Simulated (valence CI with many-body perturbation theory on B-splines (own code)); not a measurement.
Values are calculated unless marked as measured or tabulated.
## Fl XII: what the settings do

Level of theory: configuration interaction combined with many-body perturbation theory (CI+MBPT): three valence electrons over a frozen Dirac-Fock core [Rn] 5f14, a basis of 6 s, 6 p, 5 d, 5 f, 1 g functions for each j, with the one-electron correlation potential Σ1 (screened to all orders), the two-electron term Σ2, the three-electron term Σ3, Breit, model QED; selected single and double excitations, second order for the rest, scaled by the run's own slope (own B-spline code, finite nucleus).

No measured levels were compared; by estimate terms of the open shell hold to 2 to 4 % of their energy, and close levels can change places. Only levels of the ground parity were solved; by the run's estimate the other parity begins above the list, which can be wrong where configurations are misplaced. The start configuration was taken from a lighter ion of the sequence.

The reference run has the lowest level (6d3/2^3) J=3/2 and an ionisation energy of 178.403 eV. Its largest variational space holds 3305 state functions.

Levels are named by their leading jj configuration (3d3/2^4 stands for four electrons in 3d with j = 3/2), which in mixed levels can hold well under half, so a name can repeat and another be missing. Letters in brackets count levels of one name in rising energy.

Changed runs:
A. size limit of the variational space 10000 → 6000
B. size limit of the variational space 10000 → 6000; lowest core n in screening and Σ2 5 → 1
C. Breit term on → off; QED terms on → off
D. closed core [Rn] 5f14 → [Rn] 5f14 6d1 (bad on purpose)

Excitation energies of the reference run in cm⁻¹, and shifts in cm⁻¹:

```tsv
Level	Reference	A	B	C
(6d3/2^2 6d5/2) J=5/2 [a]	41396	0	-41	+479
(6d3/2^2 6d5/2) J=3/2	47583	0	-50	+450
(6d3/2^2 6d5/2) J=7/2	52203	0	-50	+508
(6d3/2^2 6d5/2) J=1/2	52727	0	-55	+456
(6d3/2^2 6d5/2) J=9/2	53424	0	-50	+497
(6d3/2^2 6d5/2) J=5/2 [b]	75639	0	-77	+514
(6d3/2 6d5/2^2) J=7/2 [a]	93090	0	-85	+941
(6d3/2 6d5/2^2) J=9/2	97923	0	-91	+977
(6d3/2 6d5/2^2) J=3/2 [a]	102121	0	-93	+924
(6d3/2 6d5/2^2) J=1/2	103649	0	-95	+911
(6d3/2 6d5/2^2) J=5/2 [a]	107782	0	-107	+899
(6d3/2 6d5/2^2) J=11/2	108529	0	-101	+983
Ionisation energy (eV)	178.403	0	-0.028	+0.072
```

No effect on these energies: A.

Run D: It gave no result: the perturbation theory needs a core of closed shells. The program said: "the core must hold closed shells only".

Run times: 4 of the runs behind this took 47 s to 2.8 min of wall time each, on one thread of Intel Xeon 6975P-C (Granite Rapids). The hosts were shared, so the times are rough.
